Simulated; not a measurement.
Species: Xe4+. Configuration: [Kr] 4d10 5p2 6s2 (not the ground configuration).

Method: scalar-relativistic Kohn-Sham, LDA (Slater exchange, Perdew-Wang correlation), spin-polarised, spherical densities, finite nucleus; open shells are filled with parallel spins first (spin-orbit coupling, left out, can overturn this in heavy ions); Fermi nuclear charge, rms radius 4.7859 fm; computed with a radial shooting solver on a logarithmic mesh with Libxc functionals.

Energy parts (Ry):
total: -14868.60332
kinetic: 15631.41841
electron-nucleus: -35782.73605
Hartree: 5639.81808
exchange-correlation: -357.10377

Orbitals (lengths in bohr, moments of r in powers of bohr; r(max) is where P^2 peaks):
[
 {"orbital": "1s up", "occ.": "1", "eigenvalue (Ry)": "-2527.978", "<r>": "0.02668", "r(max)": "0.01717", "<r^4>": "2.441e-06", "<1/r>": "58.05"},
 {"orbital": "1s down", "occ.": "1", "eigenvalue (Ry)": "-2527.968", "<r>": "0.02668", "r(max)": "0.01717", "<r^4>": "2.441e-06", "<1/r>": "58.05"},
 {"orbital": "2s up", "occ.": "1", "eigenvalue (Ry)": "-397.3051", "<r>": "0.1147", "r(max)": "0.09706", "<r^4>": "0.0004133", "<1/r>": "13.32"},
 {"orbital": "2s down", "occ.": "1", "eigenvalue (Ry)": "-397.2997", "<r>": "0.1147", "r(max)": "0.09706", "<r^4>": "0.0004133", "<1/r>": "13.32"},
 {"orbital": "2p up", "occ.": "3", "eigenvalue (Ry)": "-357.1839", "<r>": "0.1003", "r(max)": "0.07781", "<r^4>": "0.0002990", "<1/r>": "12.72"},
 {"orbital": "2p down", "occ.": "3", "eigenvalue (Ry)": "-357.1759", "<r>": "0.1003", "r(max)": "0.07781", "<r^4>": "0.0002990", "<1/r>": "12.72"},
 {"orbital": "3s up", "occ.": "1", "eigenvalue (Ry)": "-84.78337", "<r>": "0.3068", "r(max)": "0.2793", "<r^4>": "0.01757", "<1/r>": "4.785"},
 {"orbital": "3s down", "occ.": "1", "eigenvalue (Ry)": "-84.77448", "<r>": "0.3068", "r(max)": "0.2793", "<r^4>": "0.01757", "<1/r>": "4.785"},
 {"orbital": "3p up", "occ.": "3", "eigenvalue (Ry)": "-71.81965", "<r>": "0.3047", "r(max)": "0.2730", "<r^4>": "0.01840", "<1/r>": "4.549"},
 {"orbital": "3p down", "occ.": "3", "eigenvalue (Ry)": "-71.80999", "<r>": "0.3047", "r(max)": "0.2731", "<r^4>": "0.01839", "<1/r>": "4.549"},
 {"orbital": "3d up", "occ.": "5", "eigenvalue (Ry)": "-52.53266", "<r>": "0.2810", "r(max)": "0.2257", "<r^4>": "0.01585", "<1/r>": "4.310"},
 {"orbital": "3d down", "occ.": "5", "eigenvalue (Ry)": "-52.52361", "<r>": "0.2810", "r(max)": "0.2257", "<r^4>": "0.01585", "<1/r>": "4.311"},
 {"orbital": "4s up", "occ.": "1", "eigenvalue (Ry)": "-18.87914", "<r>": "0.7154", "r(max)": "0.6603", "<r^4>": "0.4898", "<1/r>": "1.959"},
 {"orbital": "4s down", "occ.": "1", "eigenvalue (Ry)": "-18.85953", "<r>": "0.7151", "r(max)": "0.6603", "<r^4>": "0.4877", "<1/r>": "1.959"},
 {"orbital": "4p up", "occ.": "3", "eigenvalue (Ry)": "-14.75565", "<r>": "0.7624", "r(max)": "0.6922", "<r^4>": "0.6608", "<1/r>": "1.799"},
 {"orbital": "4p down", "occ.": "3", "eigenvalue (Ry)": "-14.73315", "<r>": "0.7615", "r(max)": "0.6922", "<r^4>": "0.6550", "<1/r>": "1.801"},
 {"orbital": "4d up", "occ.": "5", "eigenvalue (Ry)": "-8.72448", "<r>": "0.8651", "r(max)": "0.7455", "<r^4>": "1.245", "<1/r>": "1.531"},
 {"orbital": "4d down", "occ.": "5", "eigenvalue (Ry)": "-8.68933", "<r>": "0.8609", "r(max)": "0.7450", "<r^4>": "1.211", "<1/r>": "1.536"},
 {"orbital": "5p up", "occ.": "2", "eigenvalue (Ry)": "-4.18049", "<r>": "1.846", "r(max)": "1.698", "<r^4>": "20.80", "<1/r>": "0.7107"},
 {"orbital": "5p down", "occ.": "0", "eigenvalue (Ry)": "-4.00727", "<r>": "1.857", "r(max)": "1.690", "<r^4>": "21.74", "<1/r>": "0.7085"},
 {"orbital": "6s up", "occ.": "1", "eigenvalue (Ry)": "-2.23140", "<r>": "3.253", "r(max)": "3.178", "<r^4>": "186.7", "<1/r>": "0.4050"},
 {"orbital": "6s down", "occ.": "1", "eigenvalue (Ry)": "-2.19361", "<r>": "3.304", "r(max)": "3.222", "<r^4>": "197.4", "<1/r>": "0.3969"}
]

The highest occupied level is 6s down at -29.846 eV. The configuration is held as typed, so some empty levels lie below it. The spin density at the nucleus is 1.103 e/bohr^3 (1s -0.463, 2s 0.106, 3s -0.008, 4s -0.229, 6s 1.697).

Timing: the run behind this took 0.18 s of wall time on one thread of Arm Neoverse V2. The host was shared with other jobs.
